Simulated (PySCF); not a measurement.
A side-by-side comparison of computed properties.

First species: C₆H₅F.
Atom-mapped SMILES: `[F:1][C@@:2]12[CH:3]=[CH:4][C@H:5]3[C@@H:6]1[C@@H:7]23` (hydrogens: H8 on C3; H9 on C4; H10 on C5; H11 on C6; H12 on C7)

Second species: C9H6O.
Geometry (GFN2-xTB, Å), atoms numbered from 1 in this order:
```xyz
16
C9H6O angstrom
C      1.9516    2.3034   -2.1036
C      1.5905    1.2100   -1.7617
C      1.2280   -0.1481   -1.4336
O      1.6955   -1.0891   -2.0401
C      0.2594   -0.2931   -0.3218
C     -0.1370   -1.5782    0.0488
C     -1.0379   -1.7580    1.0795
C     -1.5496   -0.6571    1.7493
C     -1.1602    0.6230    1.3860
C     -0.2593    0.8097    0.3546
H      2.2481    3.2731   -2.3800
H      0.2759   -2.4199   -0.4877
H     -1.3436   -2.7540    1.3636
H     -2.2540   -0.7960    2.5562
H     -1.5614    1.4775    1.9102
H      0.0465    1.8056    0.0689
```

Levels: PBE0/pcSseg-1 for HOMO energy, LUMO energy and HOMO–LUMO gap. Geometries: GFN2-xTB. Each species is one conformer at its optimised geometry, gas phase, non-relativistic unless stated. Electronic properties by PySCF.

The conformers computed, where there is a choice (atom-mapped SMILES and torsion angles):
- `[CH:1]#[C:2][C:3](=[O:4])[c:5]1[cH:6][cH:7][cH:8][cH:9][cH:10]1`: C2–C3–C5–C6 180°

The conformers of `F[C@@]12C=C[C@H]3[C@@H]1[C@H]32` aren't listed.

Values for the first species:

```
HOMO energy   : -6.67 eV
LUMO energy   : -0.06 eV
HOMO–LUMO gap : 6.61 eV
```

Question: Estimate the same properties for the second species, and the change in each.

Answer: 
```json
{"property": "HOMO energy", "first": "-6.67 eV", "second": "-7.78 eV", "second less first": "-1.11 eV"}
{"property": "LUMO energy", "first": "-0.06 eV", "second": "-2.33 eV", "second less first": "-2.27 eV"}
{"property": "HOMO–LUMO gap", "first": "6.61 eV", "second": "5.45 eV", "second less first": "-1.16 eV"}
```

Of two timed runs behind this (PBE0/pcSseg-1 NMR shielding; inputs of 12 to 16 atoms), the shorter took 47 s of wall time and the longer 48 s, on one thread of Intel Xeon at 2.5 GHz (where recorded). Some hosts were shared with other jobs.
